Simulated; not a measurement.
The numbers below are computed, except where a source is named.
Problem. The mean radii <r> (bohr) of the occupied orbitals of an atom or ion are listed with their occupations. Level of theory: Dirac Kohn-Sham, OLYP, spin-unpolarised, spherical densities, finite nucleus; Fermi nuclear charge, rms radius of each element as measured or else 0.836 A^(1/3) + 0.57 fm (a radial shooting solver on a logarithmic mesh with Libxc functionals).

orbital  occ.       <r>
1s1/2       2  0.009999
2s1/2       2   0.04099
2p1/2       2   0.03187
2p3/2       4   0.04508
3s1/2       2    0.1085
3p1/2       2    0.1003
3p3/2       4    0.1239
3d3/2       4    0.1056
3d5/2       6    0.1120
4s1/2       2    0.2329
4p1/2       2    0.2284
4p3/2       4    0.2715
4d3/2       4    0.2629
4d5/2       6    0.2744
4f5/2       6    0.2537
4f7/2       8    0.2591
5s1/2       2    0.4619
5p1/2       2    0.4695
5p3/2       4    0.5549
5d3/2       4    0.5882
5d5/2       6    0.6141
6s1/2       2    0.9524
6p1/2       2     1.019
5f5/2       6    0.7214
5f7/2       8    0.7390
6p3/2       4     1.254
6d3/2       4     1.631
7s1/2       1     2.299
6d5/2       4     1.742
7d3/2       2     7.268

Name the element and its charge. Open shells, if any, fill j = l - 1/2 first.

Solution. Z = 111, roentgenium, charge 0: Rg in [Rn] 5f14 6d8 7s1 7d2. The 1s radius gives Z: for a bare nucleus <r> = (2 gamma + 1)/(2Z) with gamma = sqrt(1 - (Z/c)^2), 0.009788 bohr for Z = 111, and screening makes it slightly larger (0.009999 here). The occupations add up to 111, and the charge is Z minus that.

Time and hardware: the calculation behind this took 0.26 s on one thread (processor not recorded).
